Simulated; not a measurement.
System: Mg2, charge 0, multiplicity 1. 
Coordinates optimised at B3LYP-D3(BJ)/def2-TZVP:
SMILES: [Mg].[Mg]
```xyz
2

Mg     0.0000     0.0000    -1.8306
Mg     0.0000     0.0000     1.8306
```

Total electronic energies in hartree. Valence correlation only, unless marked. Spin-orbit coupling is left out. Non-relativistic. CBS(X,Y): correlation extrapolated as X^-3; Hartree-Fock from the larger set.

The Hartree-Fock reference is unstable (checked in the largest basis), which strains HF and MP2. 

```tsv
level	program	energy (Eh)
B97M-V/def2-TZVPD	unnamed code	?
B3LYP-D4/def2-TZVPD	unnamed code + dftd4	-400.18905
CAM-B3LYP-D4/def2-TZVPD	unnamed code + dftd4	?
RPA@PBE/def2-QZVPP	unnamed code	-399.35022
MP2/def2-SVP	unnamed code	-399.11002
SCS-MP2/def2-SVP	unnamed code	-399.11705
CCSD/6-31G	unnamed code	-399.25096
CCSD/CBS(def2-TZVPPD,def2-QZVPPD)	unnamed code	-399.2979
CCSD(T)/CBS(def2-TZVPPD,def2-QZVPPD)	unnamed code	-399.2996
```

Task: Some entries are withheld; supply them.

Result: 
- B97M-V/def2-TZVPD, energy (Eh): -400.04298
- CAM-B3LYP-D4/def2-TZVPD, energy (Eh): -400.13939
